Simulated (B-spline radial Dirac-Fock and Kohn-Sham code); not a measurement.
## Elastic scattering of 200 eV electrons by neutral neptunium

Method: relativistic (Dirac) partial waves in the static field of the Dirac-Fock atom with Furness-McCarthy exchange, without polarisation or absorption potentials. Computed with a radial finite-basis atomic code. Below a few hundred eV the neglected polarisation potential matters, most of all at small angles.

| θ (°) | dσ/dΩ (Å²/sr) | Sherman function |
| --- | --- | --- |
| 0 | 48.3 | 0.000 |
| 1 | 47.4 | 0.000 |
| 2 | 44.9 | -0.001 |
| 3 | 41.0 | -0.002 |
| 5 | 30.9 | -0.003 |
| 7 | 20.6 | -0.006 |
| 10 | 9.21 | -0.014 |
| 15 | 2.28 | -0.038 |
| 20 | 1.67 | -0.006 |
| 25 | 1.81 | 0.035 |
| 30 | 1.54 | 0.070 |
| 40 | 0.473 | 0.190 |
| 50 | 0.123 | -0.079 |
| 60 | 0.349 | -0.223 |
| 70 | 0.388 | -0.177 |
| 80 | 0.244 | -0.066 |
| 90 | 0.164 | 0.158 |
| 100 | 0.105 | 0.296 |
| 110 | 0.0303 | 0.270 |
| 120 | 0.0690 | -0.267 |
| 130 | 0.189 | -0.159 |
| 140 | 0.174 | -0.132 |
| 150 | 0.0349 | -0.175 |
| 160 | 0.0664 | 0.106 |
| 170 | 0.339 | 0.025 |
| 180 | 0.511 | 0.000 |

Task: What integrated cross sections go with this distribution?

Result: The total elastic cross section is 6.45 Å², the first transport cross section 2.10 Å² and the second, weighted with (3/2) sin²θ, 2.86 Å². The mean deflection is ⟨1 − cos θ⟩ = 0.325, and 11 % of the collisions scatter beyond 90°.

On this grid of angles the cross section has minima near 20°, 50°, 110°, 150°, from interference among the few low partial waves with large phase shifts.

Phase shifts modulo π (rad) for κ = −1 to −5: -1.174, -0.526, -0.022, 0.013, -0.478.
